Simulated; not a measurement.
Reactions of AlB₂H₅O (`[BH2][AlH][BH]O`).

Gas-phase electronic energies from the program, PBE0-D4/def2-TZVP geometries. CBS: MP2 limit from def2 TZ/QZ plus the TZ coupled-cluster correction, frozen cores. This one scheme is used for every species, atoms too. Double bonds are as drawn, so ΔE can hold a change between cis and trans. DFT in def2-TZVPP. No spin–orbit coupling; open shells (•) take unrestricted orbitals. Spin–orbit coupling would lower the free atoms: a little for Al, B, O. Bonds to Ga, Ge are less sure, by a few kJ/mol each and by 10 to 20 or more in all where they break to atoms, as the def2 sets lack core-valence functions. Scalar relativity is left out up to krypton. Each species was taken in one conformer, which may not be the lowest.

```json
{"reaction": "`[BH2][AlH][BH]O` + H₂O → `OBO` + `[BH2][AlH2]`", "r2SCAN-D4 (kcal/mol)": "-42.5"}
{"reaction": "`[BH2][AlH][BH]O` + `C/C=C/CF` → `B/C=C/CF` + `[CH3][AlH][BH]O`", "r2SCAN-D4 (kcal/mol)": "-20.4"}
{"reaction": "`[BH2][AlH][BH]O` + `B[O][GeH3]` → `B[O][AlH][BH2]` + `O[BH][GeH3]`", "r2SCAN-D4 (kcal/mol)": "-34.4"}
{"reaction": "`[BH2][AlH][BH]O` + `C[SiH2]O` → `[BH2][AlH][O][SiH2]C` + `BO`", "r2SCAN-D4 (kcal/mol)": "-47.1"}
{"reaction": "`[BH2][AlH][BH]O` + `C[SiH2]N[SiH2]F` → `[CH3][AlH][BH]O` + `B[SiH2]N[SiH2]F`", "r2SCAN-D4 (kcal/mol)": "2.5"}
{"reaction": "`[BH2][AlH][BH]O` + HCl → `OBCl` + `[BH2][AlH2]`", "r2SCAN-D4 (kcal/mol)": "-33.0"}
{"reaction": "`[BH2][AlH][BH]O` + H₂ → `[BH2][AlH2]` + `BO`", "r2SCAN-D4 (kcal/mol)": "-11.8"}
{"reaction": "`[BH2][AlH][BH]O` + `N=CO` → `BN=CO` + `O[BH][AlH2]`", "r2SCAN-D4 (kcal/mol)": "-33.4"}
{"reaction": "`[BH2][AlH][BH]O` + `[SiH3][GaH][SH]` → `B[S][GaH][SiH3]` + `O[BH][AlH2]`", "r2SCAN-D4 (kcal/mol)": "-25.8"}
{"reaction": "`[BH2][AlH][BH]O` → Al• + 2 B• + 5 H• + O•", "r2SCAN-D4 (kcal/mol)": "695.6"}
```

Question: Give the CCSD(T)/CBS values in the same order. (An estimate is asked.)

Answer: the program gave: -41.0, -20.1, -34.9, -48.4, 3.2, -32.0, -13.1, -31.2, -26.4, 687.5 kcal/mol.

Largest T1 diagnostic: 0.018, for Al•.

Wall-clock times of runs on species here (2 to 13 atoms): PBE0-D4/def2-TZVPP single point (23 runs), 0.05 to 6 s each on 2 to 4 threads; r2SCAN-D4/def2-TZVPP single point (23 runs), 0.2 to 9 s each on 2 to 4 threads; CCSD(T)/def2-TZVPP single point (23 runs), 0.1 s to 4.8 min each on 2 to 4 threads, plus one NVIDIA H100 GPU for one of the runs; PBE0-D4/def2-TZVP vibrational analysis (19 runs), 0.15 s to 2.9 min each on 2 to 4 threads, plus one NVIDIA H100 GPU for one of the runs. They ran on various AMD EPYC, Arm Neoverse and Intel Xeon processors (where recorded). Some hosts and some GPUs were shared, so the times are rough. The program was a development build.
